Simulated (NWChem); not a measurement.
```json
[
 {"": "A", "SMILES": "F/C=C\\C#C", "formula": "C4H3F", "geometry optimised at": "PBE-D3(BJ)/def2-SVP"},
 {"": "B", "SMILES": "[SiH]1(N)OCO1", "formula": "CH5NO2Si", "geometry optimised at": "PBE-D3(BJ)/def2-SVP"},
 {"": "C", "SMILES": "[NH]=[Ta]([F])([F])[F]", "formula": "TaNHF3", "geometry optimised at": "PBE-D3(BJ)/def2-SVP"},
 {"": "D", "SMILES": "SB(O)O", "formula": "BH3SO2", "geometry optimised at": "PBE0/def2-SVP"}
]
```

Rank by dipole moment, lowest first, as NWChem gives it at MPW1K/def2-SVP; def2 core potentials past Kr. Flexible species stand in one conformer each, which need not be the lowest.

C (0.83 D), A (1.42 D), B (2.05 D), D (3.82 D)
